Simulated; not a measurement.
All-electron atom: Pu66+ in [Ar] 3d10 (the NIST ground configuration).

All-electron calculation, scalar-relativistic Kohn-Sham, PBEsol, spin-polarised, spherical densities, finite nucleus; Fermi nuclear charge, rms radius 5.8948 fm. Program: a radial shooting solver on a logarithmic mesh with Libxc functionals.

Energy parts (hartree):
part                       energy
total                 -25584.4168
kinetic                30927.7038
electron-nucleus      -59923.4639
Hartree                 3729.1657
exchange-correlation    -317.8224

Orbitals (lengths in bohr, moments of r in powers of bohr):
orbital  occ.  eigenvalue (hartree)      <r^2>
1s          2             -4647.882  0.0002464
2s          2             -1002.091   0.003652
2p          6             -854.4446   0.003293
3s          2             -362.2524    0.02255
3p          6             -320.8498    0.02397
3d         10             -287.8556    0.01963
4s          0             -182.1899    0.08469
4p          0             -166.3713    0.09250

The highest occupied level is 3d at -7833.0 eV. For comparison, the ionisation energy in NIST's Atomic Spectra Database is 7830 eV (theoretical). In exact Kohn-Sham theory the highest level is minus the ionisation energy; the functional's error, spin-orbit coupling or QED terms that a run lacks, the filling of open shells and the uncertainty of a tabulated value can all part the two.

Beside tabulated values, note that scalar-relativistic runs lack spin-orbit coupling.

Timing: the run behind this needed 0.14 s (wall time) on one thread (processor not recorded).
